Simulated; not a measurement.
`N=C(N)BF` and `C[SiH2]C(=N)N` differ in one atom or group.

PBE0-D4/def2-TZVP geometries, multiplicity 1. Each molecule was computed in one conformer, which needn't be the lowest.

| property | `N=C(N)BF` |
| --- | --- |
| LUMO energy (ωB97M-V/def2-TZVPP) / eV | 0.26 |
| HOMO–LUMO gap (PBE0/def2-TZVPP) / eV | 5.32 |
| LUMO energy (PBE/def2-TZVPP) / eV | -2.78 |
| HOMO–LUMO gap (B3LYP/def2-TZVPP) / eV | 4.87 |
| size of the dipole moment (B3LYP/def2-TZVPP) / D | 1.65 |
| HOMO–LUMO gap (ωB97M-V/def2-TZVPP) / eV | 9.66 |

**Question.** Give the same properties after the change, and the shifts. (Best estimate.)

**Answer.** The calculation gave: 
```tsv
property	`C[SiH2]C(=N)N`	shift
LUMO energy (ωB97M-V/def2-TZVPP) / eV	2.06	1.80
HOMO–LUMO gap (PBE0/def2-TZVPP) / eV	7.23	1.91
LUMO energy (PBE/def2-TZVPP) / eV	-0.81	1.97
HOMO–LUMO gap (B3LYP/def2-TZVPP) / eV	6.77	1.90
size of the dipole moment (B3LYP/def2-TZVPP) / D	2.63	0.98
HOMO–LUMO gap (ωB97M-V/def2-TZVPP) / eV	11.41	1.75
```

With PBE0 the HOMO rises by 0.09 eV and the LUMO rises by 2.00 eV, so the gap widens by about 1.91 eV. PBE moves the HOMO by 0.16 eV and ωB97M-V by 0.05 eV. Dipoles are sizes alone; their direction can turn.

B3LYP here is the variant with VWN-RPA as its local correlation; programs differ in this.

Positive LUMOs are unbound, so they and the gaps depend on the basis.

Wall-clock times of runs on species here (9 to 13 atoms): PBE0-D4/def2-TZVPP single point (2 runs), 2.8 to 3.1 s each on 2 to 4 threads; B97M-V/def2-TZVPP single point, 7.5 s on 2 threads; PBE0-D4/def2-TZVP relaxation (2 runs), 32 to 44 s each on 2 to 4 threads; PBE0-D4/def2-TZVP vibrational analysis, 2 min on 2 threads. They ran on AMD EPYC 7B13 or Arm Neoverse V1. The hosts were shared, and the program was a development build.
